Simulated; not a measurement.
Basis sets compared for Ag(CNMe)Cl (C2H3AgClN). The state is a singlet with charge 0. Geometry PBE0-D4/def2-SVP. The program on 4 threads of Arm Neoverse V2 on a shared host; times are rough, and most runs start from earlier orbitals.

Cartesian coordinates in Å:
```
Ag -0.793 0.474 -2.640
C -0.222 0.132 -0.736
N 0.111 -0.066 0.360
C 0.507 -0.303 1.690
H 0.959 0.606 2.110
H 1.242 -1.120 1.718
H -0.368 -0.584 2.293
Cl -1.436 0.860 -4.797
```

In the def2 sets Ag takes a core potential; there is no spin–orbit coupling.

Binding counts from free atoms (Ag doublet, C triplet, N quartet, H doublet, Cl doublet) in the same basis, without a counterpoise term.

| level | functions | energy (Eh) | HOMO (eV) | LUMO (eV) | binding per atom (eV) | wall time |
| --- | --- | --- | --- | --- | --- | --- |
| PBE-D4/def2-SVP | 106 | -739.3827 | -5.45 | -2.05 | 4.00 | 0.9 s |
| PBE-D4/def2-TZVP | 188 | -739.7288 | -5.67 | -2.18 | 3.96 | 1.5 s |
| r2SCAN-D4/def2-TZVP | 188 | -740.0078 | -5.92 | -1.99 | 3.84 | 3.3 s |
| PBE0-D4/def2-SVP | 106 | -739.4071 | -6.62 | -1.18 | 3.87 | 1.3 s |
| PBE0-D4/def2-TZVP | 188 | -739.7483 | -6.85 | -1.27 | 3.83 | 2.4 s |

Question: Estimate the rows for PBE-D4/def2-TZVPD, r2SCAN-D4/def2-TZVPD, PBE0-D4/def2-TZVPD.

Answer: 
```tsv
level	functions	energy (Eh)	HOMO (eV)	LUMO (eV)	binding per atom (eV)	wall time
PBE-D4/def2-TZVPD	224	-739.7308	-5.74	-2.22	3.96	2.4 s
r2SCAN-D4/def2-TZVPD	224	-740.0092	-5.98	-2.02	3.84	4.6 s
PBE0-D4/def2-TZVPD	224	-739.7499	-6.91	-1.31	3.84	2.9 s
```
